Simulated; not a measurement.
Question: Species: the thorium ion Th3+. Configuration: [Rn] 5f1. All-electron calculation, Dirac Kohn-Sham, PBE, spin-unpolarised, spherical densities, point nucleus; open shells fill j = l - 1/2 first. Program: a radial shooting solver on a logarithmic mesh with Libxc functionals.

Spin-orbit splittings of the eigenvalues, e(l+1/2) - e(l-1/2), with zeta = 2 splitting/(2l+1) and mean radii in bohr:

shell  occ.  splitting (eV)  zeta (eV)  <r> j=l-1/2  <r> j=l+1/2
2p        6            3435       2290      0.04745      0.05741
3p        6               ?          ?       0.1430       0.1610
3d       10           161.4      64.54       0.1390       0.1443
4p        6           202.8      135.2       0.3303       0.3663
4d       10           37.48      14.99       0.3643       0.3753
4f       14           9.553      2.729       0.3677       0.3732
5p        6           46.34      30.90       0.7293       0.8089
5d       10           6.778      2.711       0.9168       0.9457
5f        1          0.6319     0.1806        1.569        1.606
6p        6           7.733      5.155        1.724        1.932
6d        0          0.7211     0.2884        2.621        2.701
7p        0           1.601      1.067        3.891        4.236

Estimate the 3p splitting.

Answer: 786.8 eV (zeta = 524.5 eV).

Time and hardware: the calculation behind this took 0.31 s on one thread (processor not recorded).
